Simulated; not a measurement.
Cost and result up the ladder for MoO octamethylporphyrin (C28H28MoN4O) (62 atoms). Total charge 0; singlet. Geometry: PBE-D4/def2-SVP.

```xyz
62

C    -5.280    1.752   -1.041
C    -3.925    1.743   -0.411
C    -3.363    2.674    0.445
C    -3.954    3.946    0.964
C    -2.033    2.189    0.771
C    -1.144    2.815    1.643
C     0.152    2.376    1.948
N     0.756    1.243    1.430
C     2.041    1.228    1.944
C     3.033    0.289    1.625
C     2.891   -0.781    0.744
N     1.709   -1.118    0.106
C     1.988   -2.246   -0.649
C     1.109   -2.855   -1.551
C    -0.190   -2.438   -1.874
N    -0.845   -1.387   -1.263
C    -2.082   -1.291   -1.870
C    -3.054   -0.339   -1.534
C    -2.918    0.714   -0.623
N    -1.783    0.992    0.122
C    -2.221   -2.310   -2.889
C    -3.435   -2.509   -3.739
C    -1.032   -3.031   -2.891
C    -0.654   -4.206   -3.737
C     3.370   -2.654   -0.455
C     4.008   -3.840   -1.104
C     3.939   -1.726    0.401
C     5.343   -1.661    0.912
C     2.249    2.361    2.824
C     3.528    2.667    3.536
C     1.064    3.082    2.825
C     0.746    4.355    3.542
H    -5.865    2.642   -0.739
H    -5.219    1.757   -2.150
H    -5.869    0.854   -0.757
H    -3.978    3.964    2.074
H    -3.364    4.831    0.643
H    -4.991    4.091    0.607
H    -1.484    3.740    2.129
H     4.012    0.416    2.107
H     1.500   -3.719   -2.107
H    -4.007   -0.395   -2.078
H    -3.335   -3.397   -4.393
H    -4.349   -2.654   -3.124
H    -3.627   -1.634   -4.396
H    -1.458   -4.472   -4.449
H     0.263   -4.007   -4.331
H    -0.448   -5.106   -3.120
H     5.061   -3.964   -0.785
H     4.005   -3.754   -2.212
H     3.472   -4.780   -0.855
H     5.825   -0.692    0.660
H     5.381   -1.759    2.018
H     5.972   -2.466    0.486
H     4.359    2.861    2.825
H     3.850    1.823    4.182
H     3.431    3.560    4.183
H    -0.122    4.236    4.224
H     1.601    4.704    4.152
H     0.489    5.172    2.835
Mo   -0.254   -0.428    0.524
O    -0.864   -1.461    1.696
```

The program on 2 threads of AMD EPYC 7R13 on a shared host and a share (18 GiB) of an NVIDIA H100 80GB HBM3. Times are rough, and most runs start from the orbitals of an earlier one. PBE0-D4/def2-SVP serves as the yardstick here, not as an exact answer. Differences are given only for rows in sets of like size (and for xTB, whose basis is part of the method), since another set adds its own error. Binding counts from free atoms at the same level (C triplet, N quartet, H doublet, Mo septet, O triplet; other spins of the atoms weren't run), without zero-point energy or a counterpoise term.

In the def2 sets Mo takes a core potential; there is no spin–orbit coupling. B3LYP takes the VWN-RPA correlation. Single mean-field runs in def2-SVP, def2-mTZVP are fitted with def2-universal-jkfit.

| level | functions | wall time | binding energy per atom (eV) | difference from PBE0-D4/def2-SVP (eV) | remarks |
| --- | --- | --- | --- | --- | --- |
| PBE0-D4/def2-SVP | 633 | 4.3 s | 5.17 | 0.00 | – |
| B3LYP-D4/def2-SVP | 633 | 5.5 s | 5.09 | -0.07 | – |
| BHLYP-D4/def2-SVP | 633 | 6 s | 4.90 | -0.27 | – |
| PBE-D4/def2-SVP (with forces) | 633 | 7.5 s | 5.30 | 0.14 | restricted, untested |
| r2SCAN-D4/def2-mTZVP | 749 | 9 s | 4.98 | – | restricted, untested |
| r2SCAN-D4/def2-SVP (with forces) | 633 | 9 s | 5.11 | -0.06 | restricted, untested |
| B97M-V/def2-SVP | 633 | 11 s | 5.11 | -0.06 | restricted, untested |
